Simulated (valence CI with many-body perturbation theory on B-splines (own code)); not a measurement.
Results of a calculation; reference values are marked as such.
# Fl41+ in three bases

Level of theory: relativistic CI+MBPT: five valence electrons over a frozen Dirac-Fock core [Xe] 4f14, a basis of 7 s, 7 p, 8 d, 6 f, 4 g, 1 h functions for each j, with the one-electron correlation potential Σ1 (screened to all orders), the two-electron term Σ2, the three-electron term Σ3, Breit, model QED; selected single and double excitations, second order for the rest, scaled by the run's own slope (own B-spline code, finite nucleus).

No measured spectrum was set against this ion. As an estimate, large intervals hold to a few tenths of a per cent, small ones and those within an open d or f shell to about a per cent. Among the levels kept, up to 280 cm⁻¹ of a level comes from second order outside the variational space, and about a tenth of that is noise between levels of different J, which matters for small intervals. The list stops below the first excitations out of the core. Only levels of the ground parity were solved; by the run's estimate the other parity begins above the list, which can be wrong where configurations are misplaced. The start configuration was taken from a lighter ion of the sequence.

The reference run has the lowest level (5d3/2^4 5d5/2) J=5/2 and an ionisation energy of 1526.31 eV. Its largest variational space holds 20000 state functions.

Levels are named by their leading jj configuration (3d3/2^4 stands for four electrons in 3d with j = 3/2), which in mixed levels can hold well under half, so a name can repeat and another be missing. Letters in brackets count levels of one name in rising energy.

Changed runs:
A. basis 6 s, 6 p, 5 d, 5 f, 1 g
B. basis 5 s, 5 p, 4 d, 4 f

Excitation energies of the reference run in cm⁻¹, and shifts in cm⁻¹:

| Level | Reference | A | B |
| --- | --- | --- | --- |
| (5d3/2^3 5d5/2^2) J=5/2 [a] | 318624 | -306 | -813 |
| (5d3/2^3 5d5/2^2) J=7/2 [a] | 349207 | -192 | +214 |
| (5d3/2^3 5d5/2^2) J=3/2 [a] | 353641 | -144 | +146 |
| (5d3/2^3 5d5/2^2) J=11/2 | 357073 | -14 | +341 |
| (5d3/2^3 5d5/2^2) J=9/2 | 369328 | -115 | +782 |
| (5d3/2^3 5d5/2^2) J=5/2 [b] | 378875 | -77 | +1218 |
| (5d3/2^3 5d5/2^2) J=7/2 [b] | 389592 | -52 | +1342 |
| (5d3/2^3 5d5/2^2) J=1/2 | 390418 | -5.5 | +1459 |
| (5d3/2^3 5d5/2^2) J=3/2 [b] | 438830 | +120 | +2109 |
| (5d3/2^2 5d5/2^3) J=5/2 [a] | 664238 | -401 | -890 |
| (5d3/2^2 5d5/2^3) J=7/2 [a] | 689317 | -340 | +15 |
| (5d3/2^2 5d5/2^3) J=11/2 | 694361 | -179 | +96 |
| Ionisation energy (eV) | 1526.31 | -0.08 | -0.26 |

Run times: 3 timed runs behind this needed 50 s to 2.4 min of wall time each, on one thread of Arm Neoverse V2. The hosts were shared with other jobs.
